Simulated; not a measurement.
Calculated with an electronic-structure code (gas phase, PBE0-D4/def2-TZVP geometries, no zero-point term in ΔE). CCSD(T)/CBS is the MP2 limit (def2-TZVPP, def2-QZVPP) plus CCSD(T) − MP2 in def2-TZVPP, frozen cores. This one scheme is used for every species. DFT in def2-TZVPP. For Ga outer-core shells are correlated without core-valence functions, which leaves a few kJ/mol of doubt a bond. Scalar relativity is left out up to krypton. One conformer a species, not always the lowest. Close contacts that the SMILES don't draw, and that count in the energies: Ga···O 2.50 Å in `O=C(O)[CH2][GaH2]`.

Reaction (ligand exchange at a Ga–C bond): `O=C(O)[CH2][GaH2]` + `C=N` → `C=[N][GaH2]` + `CC(=O)O`

| level | ΔE (kJ/mol) |
| --- | --- |
| B97M-V | -35.3 |
| CCSD(T)/def2-SVP | -37.1 |

(1) What does CCSD(T)/CBS give? (An estimate is asked.)

Largest T1 diagnostic among the species: 0.017.

Answers

(1) Computed: -27.7 kJ/mol. The listed levels differ from it by -7.6, -9.4 kJ/mol.

From BLYP to BHLYP (50 % exact exchange), in def2-TZVPP and without D4, ΔE moves by +6.1 kJ/mol. In def2-TZVPP, CCSD(T) changes the Hartree–Fock value by +15.9 kJ/mol (the triples alone add +1.2 kJ/mol) and MP2 changes it by +15.6 kJ/mol. The D4 term adds +5.2 kJ/mol with B3LYP and +2.8 kJ/mol with PBE0; it sums over pairs of atoms, weighted by their polarisabilities, and B3LYP, whose exchange is more repulsive, gets the larger term.

CCSD(T)/CBS has its own doubt, a few kJ/mol and more with outer-core shells, so smaller differences from it don't rank the levels.

B3LYP here is the variant with VWN-RPA as its local correlation; programs differ in this.

Wall-clock times of runs on species here (5 to 10 atoms): PBE0-D4/def2-TZVPP single point (4 runs), 0.8 to 3.5 s each; B97M-V/def2-TZVPP single point (4 runs), 3.1 to 12 s each; PBE0-D4/def2-TZVP relaxation (4 runs), 8.5 to 51 s each; PBE0-D4/def2-TZVP vibrational analysis (4 runs), 11 s to 2.9 min each. They ran on 2 to 4 threads of Arm Neoverse V2 or Intel Xeon Platinum 8559C (where recorded). Some hosts were shared, and the program was a development build.
